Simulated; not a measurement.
Oligo(pyridine): gap (eV) against size, from the program at PBE-D4/def2-SVP, gas phase, singlets. n counts repeat units. The structures are stationary points that may keep the symmetry of their start.

| species | geometry | n | 1/n | gap (eV) |
| --- | --- | --- | --- | --- |
| c1ccc(-c2ccc(-c3cccnc3)nc2)nc1 | PBE-D4/def2-SVP | 3 | 0.333 | 2.86 |
| c1ccc(-c2ccc(-c3ccc(-c4cccnc4)nc3)nc2)nc1 | PBE-D4/def2-SVP | 4 | 0.250 | 2.65 |
| c1ccc(-c2ccc(-c3ccc(-c4ccc(-c5ccc(-c6ccc(-c7cccnc7)nc6)nc5)nc4)nc3)nc2)nc1 | PBE-D4/def2-SVP | 7 | 0.143 | 2.24 |
| c1ccc(-c2ccc(-c3ccc(-c4ccc(-c5ccc(-c6ccc(-c7ccc(-c8cccnc8)nc7)nc6)nc5)nc4)nc3)nc2)nc1 | PBE-D4/def2-SVP | 8 | 0.125 | 2.14 |
| C45H29N9 | PBE-D4/def2-SVP | 9 | 0.111 | 2.12 |
| C50H32N10 | PBE-D4/def2-SVP | 10 | 0.100 | 2.11 |

Q: Fit a straight line in 1/n and predict the value for c1ccc(-c2ccc(-c3ccc(-c4ccc(-c5ccc(-c6cccnc6)nc5)nc4)nc3)nc2)nc1 (n = 6, PBE-D4/def2-SVP geometry).

A: With x = 1/n and y = gap (eV): mean x = 0.177, mean y = 2.353; Σ(x − x̄)(y − ȳ) = 0.1498, Σ(x − x̄)² = 0.04381; slope b = 3.419, intercept a = ȳ − b·x̄ = 1.748. The residuals of the fitted rows reach 0.05. At x = 0.167 the line gives 1.748 + (3.419 × 0.167) = 2.32; the run gave 2.16, 0.16 less than the line. R² of the fitted rows is 0.99. The intercept, 1.748 eV, is the line's value for infinite size, a rough extrapolation from members this small. The gap is the Kohn–Sham HOMO–LUMO difference.

Cost: 33 timed runs behind this (inputs of 29 to 92 atoms) needed 4.9 s to 1.7 min of wall time each (median 15 s), on one NVIDIA H100 GPU, with 2 to 11 threads of AMD EPYC 7R13. Of these: PBE-D4/def2-SVP single point (19 runs), 4.9 to 35 s each; PBE-D4/def2-SVP relaxation (7 runs), 15 s to 1.7 min each. Each time covers all that its run computed. The hosts and some GPUs were shared with other jobs. The program was a development build.
